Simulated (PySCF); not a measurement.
**A run, input to output**

The script drives PySCF SCF with an in-house response code with single-precision fitted integrals, so total energies wander by about 1e-6 Eh between cycles (the fitting error itself is about 1e-3 Eh and cancels in differences); atoms count from 0. Kgrid is the grid level of the response kernel; vcut the energy (Eh) above which virtual orbitals leave the response; delta the states run by ΔSCF (the anion only where the lumo is low enough to bind); pop asks for populations, which are stored and not printed; grid is the SCF grid level (2 if not given).

The basis has no diffuse functions, so the polarisability comes out too low. Without diffuse functions Rydberg states are missing, so unbound LUMOs, wide gaps and states within about 2 eV of the ionisation energy come out too high, and electron affinities are rough.

Job and coordinates (Å):

```
{"job": {"kind": "uv", "basis": "def2-SVP", "grid": 1, "kgrid": 0, "vcut": 1.5, "nstates": 6, "ntriplets": 2, "tda": true, "delta": ["ip_vertical"], "pop": true, "xc": "PBE0"}, "charge": 0, "multiplicity": 1}
Si    -3.723987     0.825291    -0.687312
Si    -2.155930    -1.873420    -0.683928
C     -2.113651    -1.870206    -2.585128
Si    -2.158902     1.725527     1.889650
C     -2.172206     1.678150    -0.016373
C     -3.675602     0.799452     2.566866
Si    -3.731238    -0.974655     1.891792
C     -3.681428    -0.947740    -0.015647
C     -2.182582    -1.839002     2.560289
Si     0.972320     1.723306    -3.259812
Si     2.509884     0.810461    -0.669563
C      2.489434     0.809531    -2.586277
Si     2.517408    -0.955522    -3.273617
Si    -0.600845     0.803353    -0.667731
C     -0.548123     0.820976    -2.585995
Si    -0.592637    -0.955854    -3.253248
Si     0.949717    -1.880644    -0.692071
C      0.971373    -1.815883    -2.601771
Si     4.079704     1.727583     1.900567
C      4.055162     1.705776     0.003437
Si     0.962999     1.717368     1.910616
C      0.954615     1.675050     0.011749
C      2.532759     0.828207     2.517219
Si     2.514724    -0.975736     1.914913
C      2.464424    -0.972063     0.012737
C     -0.603955     0.829024     2.504712
Si    -0.606220    -0.985535     1.905554
C     -0.600048    -1.004699    -0.013675
C      0.960626    -1.831257     2.581640
H     -3.770727     0.854317    -2.165896
H     -4.957090     1.528287    -0.267021
H     -2.209952    -3.297459    -0.244736
H     -3.017541    -1.414641    -2.978944
H     -2.106292    -2.892444    -2.952874
H     -2.181217     3.132815     2.368668
H     -2.166997     2.703028    -0.384812
H     -4.582182     1.330405     2.291416
H     -3.648031     0.782238     3.653417
H     -4.960531    -1.666373     2.361166
H     -4.568158    -1.460846    -0.385583
H     -2.191134    -1.821702     3.647283
H     -2.186732    -2.885121     2.269973
H      0.972037     1.714374    -4.737242
H      0.982553     3.150095    -2.868714
H      3.379785     1.326125    -2.942294
H      2.513983    -0.949071    -4.751120
H      3.753838    -1.668485    -2.882890
H     -1.433371     1.344374    -2.944052
H     -0.628760    -0.973539    -4.740702
H      0.975164    -3.316496    -0.287922
H      0.972850    -2.840220    -2.971495
H      5.299922     1.068589     2.404732
H      4.109333     3.116080     2.398962
H      4.953937     1.222647    -0.372365
H      4.080295     2.724207    -0.377090
H      0.959502     3.118411     2.412573
H      0.948362     2.703045    -0.347634
H      2.542102     0.833086     3.606258
H      3.724333    -1.690141     2.405625
H      3.351309    -1.492713    -0.345400
H     -0.613638     0.831172     3.594209
H      0.958502    -1.810717     3.668135
H      0.971312    -2.877836     2.293455
```

Command:

```bash
OMP_NUM_THREADS=4 python large_run.py task.json out
```

Problem. What does the program print?

Solution. 
```
start: PBE on a coarse grid of 55270 points
cycle   1  E = -4639.3043858210  dE =  3.582e+00  |g| = 1.632e+00  |ddm| = 9.061e+00
cycle   2  E = -4637.8275834677  dE =  1.477e+00  |g| = 2.764e+00  |ddm| = 5.489e+00
cycle   3  E = -4639.8909131823  dE = -2.063e+00  |g| = 6.309e-01  |ddm| = 4.430e+00
cycle   4  E = -4640.0045930100  dE = -1.137e-01  |g| = 1.528e-01  |ddm| = 1.336e+00
cycle   5  E = -4640.0097096694  dE = -5.117e-03  |g| = 7.736e-02  |ddm| = 3.210e-01
cycle   6  E = -4640.0113960414  dE = -1.686e-03  |g| = 1.363e-02  |ddm| = 1.228e-01
cycle   7  E = -4640.0114463977  dE = -5.036e-05  |g| = 5.904e-03  |ddm| = 2.813e-02
final grid: 221056 points
cycle   8  E = -4641.3547243170  dE = -1.895e-02  |g| = 3.975e-02  |ddm| = 7.951e-01
cycle   9  E = -4641.3544783416  dE =  2.460e-04  |g| = 5.133e-02  |ddm| = 1.390e-01
cycle  10  E = -4641.3551822267  dE = -7.039e-04  |g| = 9.234e-03  |ddm| = 8.555e-02
cycle  11  E = -4641.3552031323  dE = -2.091e-05  |g| = 5.005e-03  |ddm| = 2.303e-02
cycle  12  E = -4641.3552039527  dE = -8.204e-07  |g| = 7.750e-04  |ddm| = 8.352e-03
cycle  13  E = -4641.3552103191  dE = -6.366e-06  |g| = 2.904e-04  |ddm| = 1.585e-03
cycle  14  E = -4641.3552083132  dE =  2.006e-06  |g| = 5.112e-05  |ddm| = 4.720e-04
converged SCF energy = -4641.3552083132
Vertical ionisation energy (delta-SCF) = 7.9723 eV   <S^2> = 0.753

Static polarisability (au): isotropic 426.766, principal 371.768 437.584 470.946

Singlet excitations
state   eV       nm        f      main configurations
  1   6.1576    201.4   0.00198   H->L 0.94
  2   6.2472    198.5   0.00051   H->L+1 0.90
  3   6.3835    194.2   0.00253   H->L+2 0.88
  4   6.4345    192.7   0.00012   H->L+3 0.88
  5   6.4720    191.6   0.00598   H-1->L 0.84
  6   6.5733    188.6   0.00084   H-1->L+1 0.73, H-2->L 0.17

Triplet excitations (Tamm-Dancoff, eV): 6.0236 6.1119
```

Problem. Roughly how long does this take on 4 threads of Arm Neoverse V2 (shared host), and how large is the basis?

Solution. About 4.1 min of wall time, peak memory 3.8 GiB; 632 basis functions and 2901 fitting functions.
